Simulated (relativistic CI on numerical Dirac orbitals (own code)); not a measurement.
**Electric-dipole lines of Th⁵⁰⁺**

Computed by Dirac-Coulomb-Breit CI, KLI orbitals optimised for each configuration, QED by a radiative potential, unscaled Slater integrals (own radial code, finite nucleus).

Configuration list (outside the closed core [Ar] 3d10): 4s2.4p6.4d4, 4s2.4p6.4d3.4f, 4s2.4p5.4d5, 4s2.4p5.4d4.4f, 4s.4p6.4d5, 4s.4p6.4d4.4f, 4s2.4p6.4d3.5s, 4s2.4p6.4d2.4f.5s, 4s2.4p6.4d3.5p, 4s2.4p6.4d3.5d, 4s2.4p5.4d4.5s, 4p6.4d5.4f, 4s2.4p6.4d3.5f, 4s.4p6.4d3.4f.5s, 4s2.4p6.4d2.5s.5p, 4s2.4p6.4d3.6s, 4s2.4p6.4d3.6p, 4p6.4d5.5p, 4p6.4d6, 4p5.4d7, 4p5.4d6.4f, 4s2.4p6.4d2.5s2, 4s2.4p6.4d.4f.5s2, 4s2.4p5.4d2.4f.5s2, 4s.4p6.4d2.4f.5s2. Double excitations out of closed p, d and f shells are left out; levels of such configurations are missing from the list, as are those of other unlisted configurations, and high levels can miss mixing partners. These lack a partner that the ground configuration has and come out too high: 4s2.4p5.4d4.5s.

```csv
λ vac (nm),Lower,Upper,A (s⁻¹),log gf,S velocity/length
2.3932,4s2.4p6.4d4 5D_1 [2],4s2.4p5.4d5 3P°_2 [387],3.15e+12,0.13,0.88
2.4076,4s2.4p6.4d4 3F_4 [3],4s2.4p5.4d5 3D°_3 [389],7.61e+12,0.67,0.88
2.4237,4s2.4p6.4d4 3F_3 [5],4s2.4p5.4d5 3D°_3 [389],3.46e+12,0.33,0.83
2.4339,4s2.4p6.4d4 5D_2 [4],4s2.4p5.4d5 3P°_2 [387],4.73e+12,0.32,0.85
2.4412,4s2.4p6.4d4 3F_3 [5],4s2.4p5.4d5 3P°_2 [387],3.79e+12,0.23,0.88
3.4155,4s2.4p6.4d4 3F_4 [3],4s2.4p6.4d3.4f 3F°_4 [202],1.28e+12,0.31,0.84
3.4358,4s2.4p6.4d4 5D_2 [4],4s2.4p6.4d3.4f 3G°_3 [201],1.70e+12,0.32,0.86
3.4416,4s2.4p6.4d4 3P_0 [1],4s2.4p6.4d3.4f 3D°_1 [80],5.70e+12,0.48,0.82
3.4445,4s2.4p6.4d4 5D_1 [2],4s2.4p6.4d3.4f 3D°_2 [181],2.04e+12,0.26,0.83
3.4473,4s2.4p6.4d4 3F_4 [3],4s2.4p5.4d5 3G°_5 [192],9.95e+11,0.29,0.88
3.4480,4s2.4p6.4d4 3F_3 [5],4s2.4p6.4d3.4f 3F°_4 [202],2.81e+12,0.65,0.86
3.4503,4s2.4p6.4d4 5D_1 [2],4s2.4p6.4d3.4f 5F°_1 [179],3.55e+12,0.28,0.82
3.4505,4s2.4p6.4d4 3F_3 [5],4s2.4p6.4d3.4f 3G°_3 [201],2.45e+12,0.49,0.82
3.4704,4s2.4p6.4d4 3F_4 [3],4s2.4p6.4d3.4f 3G°_5 [185],3.91e+12,0.89,0.88
3.4727,4s2.4p6.4d4 5D_3 [9],4s2.4p6.4d3.4f 5F°_3 [295],2.42e+12,0.49,0.83
3.4735,4s2.4p6.4d4 3H_4 [8],4s2.4p6.4d3.4f 5F°_4 [294],1.74e+12,0.45,0.82
3.4742,4s2.4p6.4d4 5D_2 [4],4s2.4p6.4d3.4f 3P°_1 [188],4.47e+12,0.38,0.80
3.4753,4s2.4p6.4d4 3H_4 [8],4s2.4p6.4d3.4f 5F°_5 [293],1.65e+12,0.52,0.88
3.4784,4s2.4p6.4d4 3H_5 [10],4s2.4p6.4d3.4f 3I°_6 [299],3.19e+12,0.88,0.90
3.4834,4s2.4p6.4d4 3F_4 [3],4s2.4p6.4d3.4f 3F°_4 [183],3.70e+12,0.78,0.80
3.4923,4s2.4p6.4d4 3G_4 [14],4s2.4p6.4d3.4f 3G°_5 [309],1.67e+12,0.53,0.86
3.4959,4s2.4p6.4d4 1I_6 [11],4s2.4p6.4d3.4f 1K°_7 [300],4.04e+12,1.05,0.93
3.4960,4s2.4p6.4d4 1I_6 [11],4s2.4p6.4d3.4f 3I°_6 [299],1.69e+12,0.60,0.83
3.5044,4s2.4p6.4d4 3H_5 [10],4s2.4p6.4d3.4f 5F°_5 [293],1.96e+12,0.60,0.81
3.5156,4s2.4p6.4d4 3G_4 [14],4s2.4p6.4d3.4f 3H°_5 [304],1.76e+12,0.55,0.87
3.6073,4s2.4p6.4d4 3H_6 [24],4s2.4p6.4d3.4f 3I°_7 [355],3.10e+12,0.96,0.95
3.6095,4s2.4p6.4d4 3G_5 [23],4s2.4p6.4d3.4f 3G°_5 [353],2.06e+12,0.65,0.82
3.6181,4s2.4p6.4d4 1G_4 [30],4s2.4p6.4d3.4f 1H°_5 [369],3.07e+12,0.82,0.88
3.6817,4s2.4p6.4d4 1I_6 [11],4s2.4p6.4d3.4f 3H°_6 [260],1.18e+12,0.50,0.80
3.8906,4s2.4p6.4d4 3H_6 [24],4s2.4p5.4d5 3G°_5 [334],2.02e+12,0.70,0.79
```

Terms are leading LS components. Brackets give the number of a level in order of energy, since labels repeat. The list gives strong lines, with weight on those to low levels, among the lowest 400 of 8791 levels, so that lines to higher ones, which can be the strongest, are missing. Levels whose partners in the same complex of configurations lie outside the list can be far off, and so can their lines. Rates are taken at the computed energies, electric ones in the length gauge. A velocity-to-length ratio far from 1 marks an uncertain rate.

At this charge energies of transitions that change n are usually good to better than 1 %, and those within a shell (Δn = 0) to a few per cent.

LS names give the leading component of a level, which can be under half, so a name can repeat, a term be missing and a line seem to break the LS rules.

Time and hardware: the calculation behind this took 13 s (wall time) on one thread of Intel Xeon Platinum 8375C (Ice Lake). The host was shared with other jobs, which can slow a run.
